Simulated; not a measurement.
**Molecular dynamics, step by step**

C$_{2}$H$_{8}$OSi, singlet, PBE0-D4/def2-SVP. Settings (timestep in fs, temperature in K; T counts 30 degrees of freedom):

```yaml
hamiltonian: {xc: pbe0, dispersion: d4}
md: {n_steps: 40, timestep: 0.5, temperature: 500, ensemble: nvt_nose_hoover, seed: 180, initial_velocities: maxwell_boltzmann}
```

Start, the saddle point found with PBE0-D4 in triple zeta (not stationary at another level):

| atom | x (Å) | y (Å) | z (Å) |
| --- | --- | --- | --- |
| Si1 | -0.2973 | 0.6915 | 0.3560 |
| O2 | 1.3686 | -0.6857 | 0.2810 |
| C3 | 0.5166 | -1.3573 | 0.9489 |
| H4 | -0.7662 | -0.7238 | 0.9497 |
| H5 | 0.5530 | 1.3999 | 1.3324 |
| H6 | -1.6829 | 1.2466 | 0.6170 |
| C7 | -0.1040 | 0.7699 | -1.4869 |
| H8 | 0.5708 | -1.3888 | 2.0532 |
| H9 | 0.0855 | -2.2857 | 0.5291 |
| H10 | -0.6920 | 1.6100 | -1.8676 |
| H11 | -0.4935 | -0.1456 | -1.9388 |
| H12 | 0.9412 | 0.8692 | -1.7740 |

```csv
step,time (fs),potential energy less the start (meV),kinetic energy (meV),T (K)
0,0.00,0.0,646.3,500
2,1.00,75.4,571.8,442
4,2.00,225.8,423.4,328
6,3.00,333.1,316.7,245
8,4.00,356.2,293.0,227
10,5.00,336.5,312.1,241
12,6.00,316.0,332.6,257
14,7.00,309.8,339.1,262
16,8.00,313.0,336.4,260
18,9.00,309.9,339.8,263
20,10.00,297.7,351.8,272
22,11.00,301.0,348.5,270
24,12.00,333.5,317.1,245
26,13.00,350.3,301.5,233
28,14.00,309.5,341.8,264
30,15.00,255.0,395.7,306
32,16.00,249.3,402.0,311
34,17.00,299.1,353.3,273
36,18.00,371.8,281.7,218
38,19.00,426.5,227.9,176
40,20.00,435.2,219.4,170
```

Step 38, positions (Å) and forces (eV/Å):

```json
{"atom": "Si1", "x": "-0.282", "y": "0.661", "z": "0.386", "Fx": "1.831", "Fy": "-0.252", "Fz": "-0.728"}
{"atom": "O2", "x": "1.283", "y": "-0.616", "z": "0.206", "Fx": "-0.446", "Fy": "-1.480", "Fz": "0.805"}
{"atom": "C3", "x": "0.516", "y": "-1.335", "z": "0.970", "Fx": "0.987", "Fy": "1.264", "Fz": "-0.749"}
{"atom": "H4", "x": "-0.896", "y": "-0.812", "z": "0.733", "Fx": "0.449", "Fy": "-0.256", "Fz": "0.544"}
{"atom": "H5", "x": "0.560", "y": "1.214", "z": "1.518", "Fx": "-0.442", "Fy": "0.145", "Fz": "-0.297"}
{"atom": "H6", "x": "-1.565", "y": "1.283", "z": "0.544", "Fx": "-1.562", "Fy": "0.660", "Fz": "0.513"}
{"atom": "C7", "x": "-0.054", "y": "0.750", "z": "-1.500", "Fx": "-0.413", "Fy": "-1.493", "Fz": "0.654"}
{"atom": "H8", "x": "0.657", "y": "-1.226", "z": "2.065", "Fx": "-0.537", "Fy": "0.111", "Fz": "0.191"}
{"atom": "H9", "x": "0.199", "y": "-2.351", "z": "0.714", "Fx": "-0.142", "Fy": "-0.432", "Fz": "-0.420"}
{"atom": "H10", "x": "-0.566", "y": "1.651", "z": "-1.842", "Fx": "-0.290", "Fy": "0.071", "Fz": "-0.442"}
{"atom": "H11", "x": "-0.552", "y": "-0.238", "z": "-1.873", "Fx": "0.848", "Fy": "1.768", "Fz": "0.225"}
{"atom": "H12", "x": "1.026", "y": "0.767", "z": "-1.709", "Fx": "-0.283", "Fy": "-0.106", "Fz": "-0.296"}
```

Last step (40):

```
12
angstrom
Si -0.2812 0.6603 0.3882
O 1.2780 -0.6153 0.2044
C 0.5157 -1.3349 0.9727
H -0.8657 -0.8003 0.7063
H 0.5631 1.2200 1.5201
H -1.5708 1.2665 0.5256
C -0.0536 0.7489 -1.5009
H 0.6687 -1.2214 2.0523
H 0.2039 -2.3429 0.7181
H -0.5636 1.6511 -1.8484
H -0.5423 -0.2186 -1.8680
H 1.0229 0.7607 -1.7022
```

Hardware: 4 CPU threads of an Arm Neoverse V1, shared host. Wall time about 48 s.
